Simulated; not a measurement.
**Molecular dynamics of CH7ClSn**

Input file:

```yaml
crystal:
  periodic: [false, false, false]
  atoms:
    - { symbol: Sn, position_ang: [-0.692374, 0.20505, -1.015433] }
    - { symbol: Cl, position_ang: [2.157073, 0.514179, -1.002734] }
    - { symbol: H, position_ang: [-0.363563, -0.983118, -2.18454] }
    - { symbol: H, position_ang: [-2.232045, -0.168081, -0.303317] }
    - { symbol: H, position_ang: [-0.681515, 1.863653, -1.384184] }
    - { symbol: H, position_ang: [1.082618, 0.072944, 0.188268] }
    - { symbol: C, position_ang: [0.211812, -0.292687, 1.141221] }
    - { symbol: H, position_ang: [-0.217188, -1.304529, 1.185897] }
    - { symbol: H, position_ang: [-0.428222, 0.427762, 1.671292] }
    - { symbol: H, position_ang: [1.163202, -0.335172, 1.703629] }
basis:
  gaussian: { orbitals: def2-SVP }
hamiltonian:
  xc: r2scan
md:
  timestep: 0.5
  n_steps: 200
  ensemble: nve
  temperature: 300.0
  initial_velocities: maxwell_boltzmann
  seed: 5476
```

Command:

```bash
$ dft run input.yaml --threads 2 --pin off --max-ram 3072MiB --backend cpu --events-out ev --progress --plain --runs-dir out
```

It starts at the highest image of a converged band. Of that band: Neighbouring images differ by up to 1.6 eV, so the band resolves the path poorly. A vibrational analysis at the climbing image gives one clearly imaginary mode, 946i cm⁻¹: a first-order saddle point.

Output, in part (one step line in 4, the closing report, with atoms numbered from 0):

```
md step     0: t =     0.00 fs  T =   300.0 K  F+E_penalty+E_count = -19499.17065506 eV  E_kin = 0.310224 eV  conserved = -19498.86043106 eV  (27 SCF iters)
md step     4: t =     2.00 fs  T =   255.9 K  F+E_penalty+E_count = -19499.12469397 eV  E_kin = 0.264571 eV  conserved = -19498.86012248 eV  (30 SCF iters)
md step     8: t =     4.00 fs  T =   183.2 K  F+E_penalty+E_count = -19499.04923719 eV  E_kin = 0.189463 eV  conserved = -19498.85977419 eV  (30 SCF iters)
md step    12: t =     6.00 fs  T =   161.1 K  F+E_penalty+E_count = -19499.02628563 eV  E_kin = 0.166539 eV  conserved = -19498.85974653 eV  (30 SCF iters)
md step    16: t =     8.00 fs  T =   197.8 K  F+E_penalty+E_count = -19499.06456592 eV  E_kin = 0.204562 eV  conserved = -19498.86000386 eV  (31 SCF iters)
md step    20: t =    10.00 fs  T =   236.6 K  F+E_penalty+E_count = -19499.10499430 eV  E_kin = 0.244706 eV  conserved = -19498.86028876 eV  (30 SCF iters)
md step    24: t =    12.00 fs  T =   225.4 K  F+E_penalty+E_count = -19499.09313878 eV  E_kin = 0.233063 eV  conserved = -19498.86007552 eV  (29 SCF iters)
md step    28: t =    14.00 fs  T =   213.6 K  F+E_penalty+E_count = -19499.08065932 eV  E_kin = 0.220879 eV  conserved = -19498.85978043 eV  (28 SCF iters)
md step    32: t =    16.00 fs  T =   258.4 K  F+E_penalty+E_count = -19499.12737605 eV  E_kin = 0.267236 eV  conserved = -19498.86014021 eV  (28 SCF iters)
md step    36: t =    18.00 fs  T =   293.8 K  F+E_penalty+E_count = -19499.16411236 eV  E_kin = 0.303845 eV  conserved = -19498.86026690 eV  (29 SCF iters)
md step    40: t =    20.00 fs  T =   294.6 K  F+E_penalty+E_count = -19499.16448589 eV  E_kin = 0.304667 eV  conserved = -19498.85981898 eV  (29 SCF iters)
md step    44: t =    22.00 fs  T =   349.2 K  F+E_penalty+E_count = -19499.22072119 eV  E_kin = 0.361072 eV  conserved = -19498.85964915 eV  (29 SCF iters)
md step    48: t =    24.00 fs  T =   493.3 K  F+E_penalty+E_count = -19499.37024411 eV  E_kin = 0.510163 eV  conserved = -19498.86008081 eV  (28 SCF iters)
md step    52: t =    26.00 fs  T =   641.7 K  F+E_penalty+E_count = -19499.52393301 eV  E_kin = 0.663579 eV  conserved = -19498.86035386 eV  (29 SCF iters)
md step    56: t =    28.00 fs  T =   743.4 K  F+E_penalty+E_count = -19499.62890104 eV  E_kin = 0.768733 eV  conserved = -19498.86016845 eV  (29 SCF iters)
md step    60: t =    30.00 fs  T =   831.0 K  F+E_penalty+E_count = -19499.71930119 eV  E_kin = 0.859274 eV  conserved = -19498.86002692 eV  (29 SCF iters)
md step    64: t =    32.00 fs  T =   949.1 K  F+E_penalty+E_count = -19499.84115792 eV  E_kin = 0.981464 eV  conserved = -19498.85969386 eV  (29 SCF iters)
md step    68: t =    34.00 fs  T =  1152.0 K  F+E_penalty+E_count = -19500.05147192 eV  E_kin = 1.191267 eV  conserved = -19498.86020472 eV  (28 SCF iters)
md step    72: t =    36.00 fs  T =  1335.9 K  F+E_penalty+E_count = -19500.24211672 eV  E_kin = 1.381472 eV  conserved = -19498.86064463 eV  (29 SCF iters)
md step    76: t =    38.00 fs  T =  1430.5 K  F+E_penalty+E_count = -19500.33916707 eV  E_kin = 1.479246 eV  conserved = -19498.85992057 eV  (28 SCF iters)
md step    80: t =    40.00 fs  T =  1553.1 K  F+E_penalty+E_count = -19500.46610196 eV  E_kin = 1.605986 eV  conserved = -19498.86011597 eV  (29 SCF iters)
md step    84: t =    42.00 fs  T =  1699.7 K  F+E_penalty+E_count = -19500.61766165 eV  E_kin = 1.757673 eV  conserved = -19498.85998851 eV  (28 SCF iters)
md step    88: t =    44.00 fs  T =  1874.6 K  F+E_penalty+E_count = -19500.79868313 eV  E_kin = 1.938450 eV  conserved = -19498.86023325 eV  (28 SCF iters)
md step    92: t =    46.00 fs  T =  2024.8 K  F+E_penalty+E_count = -19500.95436050 eV  E_kin = 2.093833 eV  conserved = -19498.86052733 eV  (29 SCF iters)
md step    96: t =    48.00 fs  T =  2108.3 K  F+E_penalty+E_count = -19501.04003170 eV  E_kin = 2.180186 eV  conserved = -19498.85984544 eV  (27 SCF iters)
md step   100: t =    50.00 fs  T =  2232.2 K  F+E_penalty+E_count = -19501.16852946 eV  E_kin = 2.308256 eV  conserved = -19498.86027365 eV  (28 SCF iters)
md step   104: t =    52.00 fs  T =  2333.9 K  F+E_penalty+E_count = -19501.27385956 eV  E_kin = 2.413407 eV  conserved = -19498.86045265 eV  (28 SCF iters)
md step   108: t =    54.00 fs  T =  2369.7 K  F+E_penalty+E_count = -19501.31058944 eV  E_kin = 2.450429 eV  conserved = -19498.86016074 eV  (28 SCF iters)
md step   112: t =    56.00 fs  T =  2394.2 K  F+E_penalty+E_count = -19501.33606044 eV  E_kin = 2.475788 eV  conserved = -19498.86027196 eV  (28 SCF iters)
md step   116: t =    58.00 fs  T =  2402.3 K  F+E_penalty+E_count = -19501.34424808 eV  E_kin = 2.484128 eV  conserved = -19498.86012052 eV  (27 SCF iters)
md step   120: t =    60.00 fs  T =  2417.7 K  F+E_penalty+E_count = -19501.36050599 eV  E_kin = 2.500093 eV  conserved = -19498.86041288 eV  (29 SCF iters)
md step   124: t =    62.00 fs  T =  2380.6 K  F+E_penalty+E_count = -19501.32229876 eV  E_kin = 2.461684 eV  conserved = -19498.86061464 eV  (29 SCF iters)
md step   128: t =    64.00 fs  T =  2259.1 K  F+E_penalty+E_count = -19501.19602496 eV  E_kin = 2.336076 eV  conserved = -19498.85994931 eV  (29 SCF iters)
md step   132: t =    66.00 fs  T =  2176.0 K  F+E_penalty+E_count = -19501.11022596 eV  E_kin = 2.250197 eV  conserved = -19498.86002915 eV  (29 SCF iters)
md step   136: t =    68.00 fs  T =  2124.4 K  F+E_penalty+E_count = -19501.05714905 eV  E_kin = 2.196805 eV  conserved = -19498.86034423 eV  (28 SCF iters)
md step   140: t =    70.00 fs  T =  2046.2 K  F+E_penalty+E_count = -19500.97618722 eV  E_kin = 2.115899 eV  conserved = -19498.86028811 eV  (28 SCF iters)
md step   144: t =    72.00 fs  T =  1939.3 K  F+E_penalty+E_count = -19500.86551332 eV  E_kin = 2.005349 eV  conserved = -19498.86016425 eV  (28 SCF iters)
md step   148: t =    74.00 fs  T =  1852.2 K  F+E_penalty+E_count = -19500.77481002 eV  E_kin = 1.915306 eV  conserved = -19498.85950422 eV  (28 SCF iters)
md step   152: t =    76.00 fs  T =  1903.7 K  F+E_penalty+E_count = -19500.82845439 eV  E_kin = 1.968537 eV  conserved = -19498.85991725 eV  (28 SCF iters)
md step   156: t =    78.00 fs  T =  2018.8 K  F+E_penalty+E_count = -19500.94793734 eV  E_kin = 2.087554 eV  conserved = -19498.86038355 eV  (28 SCF iters)
md step   160: t =    80.00 fs  T =  2100.9 K  F+E_penalty+E_count = -19501.03270664 eV  E_kin = 2.172486 eV  conserved = -19498.86022108 eV  (28 SCF iters)
md step   164: t =    82.00 fs  T =  2162.0 K  F+E_penalty+E_count = -19501.09592980 eV  E_kin = 2.235640 eV  conserved = -19498.86028983 eV  (28 SCF iters)
md step   168: t =    84.00 fs  T =  2207.5 K  F+E_penalty+E_count = -19501.14264976 eV  E_kin = 2.282771 eV  conserved = -19498.85987882 eV  (29 SCF iters)
md step   172: t =    86.00 fs  T =  2298.2 K  F+E_penalty+E_count = -19501.23672752 eV  E_kin = 2.376488 eV  conserved = -19498.86023918 eV  (28 SCF iters)
md step   176: t =    88.00 fs  T =  2369.5 K  F+E_penalty+E_count = -19501.31074939 eV  E_kin = 2.450216 eV  conserved = -19498.86053318 eV  (29 SCF iters)
md step   180: t =    90.00 fs  T =  2371.7 K  F+E_penalty+E_count = -19501.31258803 eV  E_kin = 2.452576 eV  conserved = -19498.86001198 eV  (28 SCF iters)
md step   184: t =    92.00 fs  T =  2390.7 K  F+E_penalty+E_count = -19501.33250351 eV  E_kin = 2.472204 eV  conserved = -19498.86029919 eV  (29 SCF iters)
md step   188: t =    94.00 fs  T =  2391.0 K  F+E_penalty+E_count = -19501.33266528 eV  E_kin = 2.472461 eV  conserved = -19498.86020471 eV  (28 SCF iters)
md step   192: t =    96.00 fs  T =  2377.2 K  F+E_penalty+E_count = -19501.31834174 eV  E_kin = 2.458165 eV  conserved = -19498.86017673 eV  (28 SCF iters)
md step   196: t =    98.00 fs  T =  2347.0 K  F+E_penalty+E_count = -19501.28744285 eV  E_kin = 2.426990 eV  conserved = -19498.86045316 eV  (28 SCF iters)
md step   200: t =   100.00 fs  T =  2264.1 K  F+E_penalty+E_count = -19501.20106643 eV  E_kin = 2.341257 eV  conserved = -19498.85980913 eV  (27 SCF iters)
Total energy: -19501.20108002 eV, -716.6559213017 hartree
Atom 0 at    -0.619688     0.312951    -1.275388 Å, force     1.775133    -0.720014    -0.483799 eV/Å
Atom 1 at     1.833345     0.644851    -1.438723 Å, force    -1.217345     0.007596     0.328393 eV/Å
Atom 2 at    -0.768593    -1.258660    -0.657575 Å, force    -0.039721    -0.048231     0.275634 eV/Å
Atom 3 at    -1.463091     1.510707    -0.524472 Å, force    -0.219120     0.708822     0.591284 eV/Å
Atom 4 at    -0.940107     0.259686    -2.904766 Å, force    -0.297201     0.049740    -0.707134 eV/Å
Atom 5 at     1.462840    -1.303752     3.741442 Å, force     0.623548     0.236456    -0.302495 eV/Å
Atom 6 at     0.431086    -1.352920     4.051941 Å, force    -0.975222    -1.109818     0.446247 eV/Å
Atom 7 at    -0.035079    -2.239622     3.557520 Å, force     0.178840     0.562365    -0.030961 eV/Å
Atom 8 at    -0.136843    -0.435079     3.794403 Å, force     0.282994    -0.336246     0.331292 eV/Å
Atom 9 at     0.416315    -1.629288     5.134815 Å, force    -0.111906     0.649330    -0.448462 eV/Å
Dipole moment:    -0.658359    -0.051868     0.114823 e Å
```

The run went to its last step. The conserved energy stayed within 0.093 meV per atom of its start (net change 0.062 meV per atom), so the integration is sound. The system heated up, since it started high on the potential surface and ran downhill. A run of 0.1 ps of so small a system gives no equilibrium averages. The orbitals stay closed-shell, which can raise the energy where a bond breaks towards radicals; this wasn't checked here.

The step under study would form Sn1–C7, Cl2–H6 and break Sn1–Cl2, H6–C7. These pairs go: Sn1–C7 2.39 → 5.68 Å, Cl2–H6 1.66 → 5.55 Å, Sn1–Cl2 2.87 → 2.48 Å, H6–C7 1.34 → 1.08 Å. In the last frame they stand as before the step (other bonds may differ from the relaxed reactants and products). It ends as CH4 + ClH3Sn. Pairs count as bonded within 1.25 times the sum of covalent radii (0.12 Å more for H–H).

Last frame:

```xyz
10
Properties=species:S:1:pos:R:3
Sn -0.620 0.313 -1.275
Cl 1.833 0.645 -1.439
H -0.769 -1.259 -0.658
H -1.463 1.511 -0.524
H -0.940 0.260 -2.905
H 1.463 -1.304 3.741
C 0.431 -1.353 4.052
H -0.035 -2.240 3.558
H -0.137 -0.435 3.794
H 0.416 -1.629 5.135
```

Run time: 16 min on 2 threads of Arm Neoverse N1 (shared host), peak memory 0.17 GiB.
